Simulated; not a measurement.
Task: Charge is removed step by step from the 6p3/2 level of Po+, starting from [Hg] 6p(1/2: 2, 3/2: 1). Code: a radial shooting solver on a logarithmic mesh with Libxc functionals. Model: Dirac Kohn-Sham, PBEsol, spin-unpolarised, spherical densities, point nucleus. At the starting occupation the eigenvalue is -11.860 eV. Estimate the energy to remove one whole electron from this level, the eigenvalue at the end, and how far E(n) bends from a straight line.

Result: Delta-SCF 15.763 eV; final eigenvalue -19.781 eV; the deviation from the straight line is -0.991 eV at 0.5 electron removed, the largest on the grid computed. Slater's transition state (half an electron removed) gives 15.734 eV. Integrating minus the eigenvalue over the occupation (Janak's theorem) gives 15.763 eV. The mean slope of the eigenvalue, de/dn, is 7.92 eV per electron. Ionisation energy of Po+ in the NIST Atomic Spectra Database: 19 eV (semi-empirical).

Beside tabulated values, note that spin-unpolarised runs miss the spin-polarisation part of the exchange energy of open shells.

Cost: 11 timed runs behind this took 0.19 to 0.21 s of wall time each (median 0.2 s), on one thread (processor not recorded).
